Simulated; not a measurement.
Calculated with an electronic-structure code (gas phase, PBE0-D4/def2-TZVP geometries, no zero-point term in ΔE). CCSD(T)/CBS is the MP2 limit (def2-TZVPP, def2-QZVPP) plus CCSD(T) − MP2 in def2-TZVPP, frozen cores. DFT in def2-TZVPP. For Ga outer-core shells are correlated without core-valence functions, which leaves a few kJ/mol of doubt a bond. Scalar relativity is left out up to krypton. Each species was taken in one conformer, which may not be the lowest.

Consider the redistribution: `[CH3][Al]([CH3])[OH]` + `[SiH3][BH][GaH2]` → `[CH3][Al]([OH])[SiH3]` + `C[BH][GaH2]`.

`[CH3][Al]([CH3])[OH]`:

Z-matrix (Å, degrees):
```
C
Al 1 1.945
H 1 1.095 2 111.5
H 1 1.095 2 111.0 3 -118.4
H 1 1.092 2 111.9 3 121.2
C 2 1.954 1 124.1 3 52.1
O 2 1.705 1 115.8 3 -127.1
H 6 1.094 2 111.9 1 27.5
H 6 1.096 2 110.5 1 -91.2
H 6 1.094 2 112.7 1 149.3
H 7 0.955 2 123.0 1 -179.6
```

`[SiH3][BH][GaH2]`:

```xyz
9

Si   -0.998    1.212   -0.301
B     0.479    0.194    0.600
Ga    1.111   -1.682    0.039
H    -1.372    0.705   -1.650
H    -0.716    2.671   -0.415
H    -2.186    1.038    0.590
H     0.967    0.734    1.554
H     2.295   -1.876   -0.980
H     0.421   -2.996    0.564
```

`[CH3][Al]([OH])[SiH3]`:

```xyz
11

C    -0.742   -1.857    0.342
Al   -0.449    0.064    0.370
O    -1.497    0.993    1.337
Si    1.322    1.214   -0.894
H    -1.575   -2.146    0.988
H     0.150   -2.398    0.673
H    -0.960   -2.208   -0.672
H    -1.428    1.943    1.413
H     2.676    0.697   -0.537
H     1.165    1.011   -2.365
H     1.338    2.686   -0.656
```

`C[BH][GaH2]`:

```xyz
9

C    -0.916   -1.079   -0.238
B    -0.214    0.279   -0.526
Ga    1.335    1.112    0.582
H    -1.254   -1.598   -1.139
H    -1.843   -0.783    0.285
H    -0.398   -1.780    0.418
H    -0.656    0.926   -1.441
H     1.091    2.008    1.859
H     2.855    0.916    0.199
```

```tsv
species	CAM-B3LYP energy (Eh)
`[CH3][Al]([CH3])[OH]`	-398.16326
`[SiH3][BH][GaH2]`	-2242.85075
`[CH3][Al]([OH])[SiH3]`	-649.55214
`C[BH][GaH2]`	-1991.46819
```

Question: Work out ΔE.

Answer: ΔE = (-649.55214) + (-1991.46819) − (-398.16326) − (-2242.85075) = -0.00632 Eh = -0.17 eV. CCSD(T)/CBS gives -0.14 eV.

Largest T1 diagnostic among the species: 0.015.

Leaving LDA and LC-ωPBE aside and taking each functional with its dispersion term where it has one, the values, not all of them listed here, spread over 0.08 eV, from PBE-D4 to ωB97M-V. At CCSD(T), def2-SVP lies −0.06 eV from the extrapolated value and def2-TZVPP −0.01 eV.

Wall-clock times of runs on species here (9 to 11 atoms): LC-wPBE/def2-TZVPP single point (3 runs), 1.2 to 3.3 s each on 2 threads; PBE-D4/def2-TZVPP single point (4 runs), 1.1 to 5.5 s each on 2 threads; B97M-V/def2-TZVPP single point (4 runs), 3.8 to 21 s each on 2 threads; CCSD(T)/def2-QZVPP single point, 19 s on one NVIDIA H100 GPU, with 2 threads; PBE0-D4/def2-TZVP relaxation (4 runs), 25 s to 1.9 min each on 2 threads; PBE0-D4/def2-TZVP vibrational analysis (4 runs), 43 s to 4.7 min each on 2 threads. They ran on various AMD EPYC and Intel Xeon processors (where recorded). Some hosts and some GPUs were shared, so the times are rough. The program was a development build.
